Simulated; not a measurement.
All-electron atom: Sm+ in [Kr] 4d10 4f6.5 5s1.5 5p6 6s1 (fractional occupations, a model configuration).

Calculated with a radial shooting solver on a logarithmic mesh with Libxc functionals: scalar-relativistic Kohn-Sham, LDA (Slater exchange, VWN5 correlation), spin-unpolarised, spherical densities, finite nucleus; Fermi nuclear charge, rms radius 5.0819 fm.

Energy parts (hartree):
part                       energy
total                 -10418.3624
kinetic                11132.2486
electron-nucleus      -25356.8468
Hartree                 4034.1753
exchange-correlation    -227.9396

Orbitals (lengths in bohr, moments of r in powers of bohr; r(max) is where P^2 peaks):
orbital,occ.,eigenvalue (hartree),<1/r>,<r>,r(max),<r^2>
1s,2,-1713.726,68.75,0.02276,0.01451,0.0007059
2s,2,-280.2469,15.92,0.09708,0.08222,0.01112
2p,6,-250.1578,14.95,0.08550,0.06636,0.008922
3s,2,-61.51125,5.821,0.2552,0.2339,0.07443
3p,6,-52.10114,5.491,0.2535,0.2292,0.07447
3d,10,-39.32296,5.213,0.2310,0.1876,0.06280
4s,2,-12.34930,2.447,0.5799,0.5396,0.3797
4p,6,-9.25696,2.251,0.6142,0.5631,0.4293
4d,10,-4.91619,1.972,0.6725,0.5878,0.5253
4f,6.5,-0.30023,1.339,1.032,0.6168,1.491
5s,1.5,-1.82190,0.9386,1.411,1.261,2.243
5p,6,-1.08698,0.7866,1.661,1.435,3.140
6s,1,-0.32031,0.3267,3.853,3.396,16.66

The highest occupied level is 4f at -8.170 eV. The density falls to 0.001 e/bohr^3 at r = 4.54 bohr. Summed over all electrons, <r^2> = 58.45 bohr^2, which gives a Langevin (diamagnetic) susceptibility term of -46.3 x 10^-6 cm^3/mol.

The calculation behind this took 0.14 s of wall time on one thread (processor not recorded).
